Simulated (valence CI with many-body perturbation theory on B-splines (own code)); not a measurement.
**Ds5+: electric-dipole lines**

Computed by relativistic CI+MBPT: five valence electrons over a frozen Dirac-Fock core [Rn] 5f14, radial functions for each j: 7 s, 7 p, 8 d, 6 f, 4 g, 1 h, with the one-electron correlation potential Σ1, the two-electron term Σ2, the three-electron term Σ3, Breit, model QED; selected CI, second order for the rest, scaled by the run's own slope (own B-spline code, finite nucleus).

No measured levels were compared; by estimate terms of the open shell hold to 2 to 4 % of their energy, and close levels can change places; different configurations can be misplaced against each other by 1,000 to 8,000 cm⁻¹. Among the levels kept, up to 1800 cm⁻¹ of a level comes from second order outside the variational space, and about a tenth of that is noise between levels of different J, which matters for small intervals.

Lines 351 to 400 of 556 in falling wavelength, among levels below 211140 cm⁻¹, chosen from the strongest by gf and those to the six lowest levels. Wavelengths and rates use the calculated energies, so an error of 2000 cm⁻¹ moves a line at 66.99 nm by 1.3 % and its rate by three times that or more. Electric multipoles are in the length gauge, E1 and E2 with the static RPA response of the core. Weak lines are less certain than strong ones. Lines between different terms over intervals too small for the method are left out, as are lines whose strength nearly cancels. Where a level lies close to another of its J and parity, the split of strength between their lines is uncertain. The highest levels of a list are the least certain.

Levels are named by their leading jj configuration (3d3/2^4 stands for four electrons in 3d with j = 3/2), which in mixed levels can hold well under half, so a name can repeat and another be missing. Letters in brackets count levels of one name in rising energy.

```tsv
λ vac (nm)	Upper	Lower	A (s⁻¹)	S (a.u.) with core polarisation	S without
66.99	(6d3/2^2 6d5/2^2 7p1/2) J=5/2 [g]	(6d3/2^3 6d5/2 7s) J=3/2 [a]	1.59e+09	1.41e+00	1.79e+00
66.99	(6d3/2^3 6d5/2 7p3/2) J=9/2 [b]	(6d3/2^3 6d5/2 7s) J=7/2 [a]	1.47e+09	2.19e+00	2.76e+00
66.98	(6d3/2^3 6d5/2 7p3/2) J=5/2 [b]	(6d3/2^3 6d5/2 7s) J=5/2 [a]	8.23e+08	7.32e-01	8.86e-01
66.90	(6d3/2 6d5/2^3 7p1/2) J=7/2 [b]	(6d3/2^2 6d5/2^3) J=5/2 [a]	8.96e+08	1.06e+00	1.40e+00
66.90	(6d3/2 6d5/2^3 7p1/2) J=5/2 [c]	(6d3/2^2 6d5/2^3) J=5/2 [b]	7.08e+08	6.28e-01	8.45e-01
66.89	(6d3/2^2 6d5/2^2 7p1/2) J=5/2 [e]	(6d3/2^3 6d5/2^2) J=7/2 [a]	6.42e+08	5.69e-01	7.73e-01
66.85	(6d3/2^2 6d5/2 7s 7p1/2) J=7/2 [c]	(6d3/2^3 6d5/2 7s) J=7/2 [a]	6.06e+08	7.14e-01	9.19e-01
66.83	(6d3/2^3 7s 7p1/2) J=1/2	(6d3/2^4 7s) J=1/2	2.13e+09	6.28e-01	8.23e-01
66.82	(6d3/2^2 6d5/2 7s 7p1/2) J=9/2 [b]	(6d3/2^3 6d5/2 7s) J=9/2	2.45e+09	3.60e+00	4.67e+00
66.73	(6d3/2^2 6d5/2 7s 7p1/2) J=5/2 [e]	(6d3/2^2 6d5/2^3) J=7/2 [b]	3.42e+08	3.01e-01	4.09e-01
66.73	(6d3/2^2 6d5/2 7s 7p1/2) J=5/2 [b]	(6d3/2^2 6d5/2^3) J=7/2 [a]	3.32e+08	2.92e-01	3.91e-01
66.66	(6d3/2^2 6d5/2^2 7p1/2) J=5/2 [e]	(6d3/2^3 6d5/2^2) J=3/2 [a]	8.02e+08	7.03e-01	9.31e-01
66.64	(6d3/2 6d5/2^3 7p1/2) J=5/2 [c]	(6d3/2^2 6d5/2^3) J=3/2 [a]	3.62e+08	3.17e-01	4.18e-01
66.63	(6d3/2^2 6d5/2^2 7p1/2) J=7/2 [e]	(6d3/2^3 6d5/2^2) J=9/2	4.32e+08	5.04e-01	6.99e-01
66.62	(6d3/2^4 7p3/2) J=3/2	(6d3/2^4 7s) J=1/2	4.10e+09	2.39e+00	2.99e+00
66.61	(6d3/2^3 6d5/2 7p3/2) J=5/2 [d]	(6d3/2^2 6d5/2^3) J=5/2 [c]	4.48e+08	3.92e-01	5.18e-01
66.55	(6d3/2 6d5/2^3 7p1/2) J=7/2 [d]	(6d3/2^2 6d5/2^3) J=7/2 [b]	1.06e+09	1.23e+00	1.63e+00
66.46	(6d3/2^3 6d5/2 7p3/2) J=11/2	(6d3/2^2 6d5/2^3) J=11/2	2.37e+08	4.13e-01	5.39e-01
66.40	(6d3/2^3 6d5/2 7p3/2) J=7/2 [c]	(6d3/2^3 6d5/2 7s) J=7/2 [a]	1.59e+09	1.84e+00	2.28e+00
66.35	(6d3/2^2 6d5/2^2 7p1/2) J=7/2 [e]	(6d3/2^3 6d5/2^2) J=5/2 [b]	4.81e+08	5.55e-01	7.34e-01
66.30	(6d3/2^2 6d5/2 7s 7p1/2) J=5/2 [c]	(6d3/2^2 6d5/2^3) J=5/2 [b]	3.96e+08	3.42e-01	4.53e-01
66.27	(6d3/2 6d5/2^3 7p1/2) J=7/2 [c]	(6d3/2^3 6d5/2 7s) J=5/2 [a]	1.45e+09	1.67e+00	2.15e+00
66.24	(6d3/2^3 6d5/2 7p3/2) J=5/2 [c]	(6d3/2^3 6d5/2 7s) J=5/2 [a]	5.27e+08	4.53e-01	5.74e-01
66.06	(6d3/2^3 6d5/2 7p3/2) J=9/2 [a]	(6d3/2^2 6d5/2^3) J=11/2	2.06e+08	2.93e-01	3.86e-01
66.00	(6d3/2^2 6d5/2^2 7p1/2) J=9/2 [d]	(6d3/2^3 6d5/2^2) J=9/2	9.57e+08	1.36e+00	1.83e+00
65.96	(6d3/2^2 6d5/2 7s 7p1/2) J=3/2 [b]	(6d3/2^3 6d5/2 7s) J=5/2 [a]	2.92e+09	1.65e+00	2.17e+00
65.86	(6d3/2 6d5/2^3 7p1/2) J=3/2 [b]	(6d3/2^2 6d5/2^3) J=3/2 [a]	9.30e+08	5.24e-01	7.03e-01
65.86	(6d3/2^3 6d5/2 7p3/2) J=1/2 [b]	(6d3/2^3 6d5/2^2) J=3/2 [b]	9.11e+08	2.57e-01	3.43e-01
65.81	(6d3/2^3 6d5/2 7p3/2) J=3/2 [c]	(6d3/2^3 6d5/2 7s) J=1/2	4.09e+08	2.30e-01	2.97e-01
65.79	(6d3/2^3 6d5/2 7p3/2) J=5/2 [d]	(6d3/2^2 6d5/2^3) J=7/2 [b]	5.18e+08	4.37e-01	5.51e-01
65.76	(6d3/2 6d5/2^3 7p1/2) J=3/2 [a]	(6d3/2^3 6d5/2 7s) J=3/2 [a]	6.58e+08	3.70e-01	4.85e-01
65.69	(6d3/2^3 6d5/2 7p3/2) J=11/2	(6d3/2^2 6d5/2^3) J=9/2 [a]	1.42e+09	2.38e+00	2.95e+00
65.63	(6d3/2 6d5/2^3 7p1/2) J=5/2 [b]	(6d3/2^3 6d5/2 7s) J=3/2 [a]	6.02e+08	5.04e-01	6.50e-01
65.58	(6d3/2^2 6d5/2 7s 7p1/2) J=9/2 [b]	(6d3/2^3 6d5/2 7s) J=7/2 [a]	2.14e+09	2.97e+00	3.80e+00
65.55	(6d3/2^3 6d5/2 7p3/2) J=5/2 [a]	(6d3/2^3 6d5/2^2) J=7/2 [b]	2.92e+08	2.44e-01	3.41e-01
65.44	(6d3/2 6d5/2^3 7p1/2) J=5/2 [c]	(6d3/2^3 6d5/2 7s) J=5/2 [a]	8.43e+08	6.99e-01	8.84e-01
65.44	(6d3/2^3 6d5/2 7p3/2) J=1/2 [b]	(6d3/2^3 6d5/2 7s) J=3/2 [a]	1.01e+09	2.80e-01	3.47e-01
65.41	(6d3/2^2 6d5/2^2 7p1/2) J=7/2 [c]	(6d3/2^3 6d5/2^2) J=5/2 [a]	3.23e+08	3.56e-01	4.61e-01
65.34	(6d3/2^3 6d5/2 7p3/2) J=7/2 [b]	(6d3/2^3 6d5/2 7s) J=5/2 [a]	2.87e+08	3.16e-01	3.96e-01
65.29	(6d3/2^2 6d5/2 7s 7p1/2) J=5/2 [e]	(6d3/2^3 6d5/2 7s) J=7/2 [a]	1.34e+09	1.11e+00	1.50e+00
65.28	(6d3/2^2 6d5/2 7s 7p1/2) J=5/2 [a]	(6d3/2^3 6d5/2^2) J=5/2 [b]	2.96e+08	2.44e-01	3.27e-01
65.16	(6d3/2^2 6d5/2^2 7p1/2) J=9/2 [d]	(6d3/2^3 6d5/2^2) J=11/2	2.97e+08	4.06e-01	5.74e-01
65.15	(6d3/2^2 6d5/2 7s 7p1/2) J=5/2 [d]	(6d3/2^2 6d5/2^3) J=3/2 [a]	4.66e+08	3.82e-01	5.05e-01
65.13	(6d3/2 6d5/2^3 7p1/2) J=7/2 [d]	(6d3/2^3 6d5/2 7s) J=7/2 [a]	4.20e+08	4.58e-01	6.25e-01
64.92	(6d3/2^2 6d5/2^2 7p1/2) J=3/2 [f]	(6d3/2^3 6d5/2^2) J=1/2	6.54e+08	3.53e-01	4.72e-01
64.90	(6d3/2^3 6d5/2 7p3/2) J=3/2 [a]	(6d3/2^3 6d5/2^2) J=1/2	6.63e+08	3.58e-01	4.54e-01
64.89	(6d3/2^2 6d5/2^2 7p1/2) J=5/2 [g]	(6d3/2^3 6d5/2^2) J=7/2 [b]	1.00e+09	8.09e-01	1.10e+00
64.80	(6d3/2^3 6d5/2 7p3/2) J=7/2 [b]	(6d3/2^2 6d5/2^3) J=9/2 [a]	1.25e+09	1.34e+00	1.72e+00
64.73	(6d3/2^3 7s 7p1/2) J=3/2 [b]	(6d3/2^4 7s) J=1/2	3.00e+09	1.61e+00	2.08e+00
64.71	(6d3/2^2 6d5/2 7s 7p1/2) J=7/2 [c]	(6d3/2^3 6d5/2 7s) J=5/2 [a]	2.52e+09	2.69e+00	3.43e+00
```

Time and hardware: the run behind this needed 16 min of wall time on one thread of Intel Xeon at 2.3 GHz. The host was shared, so the time is rough.
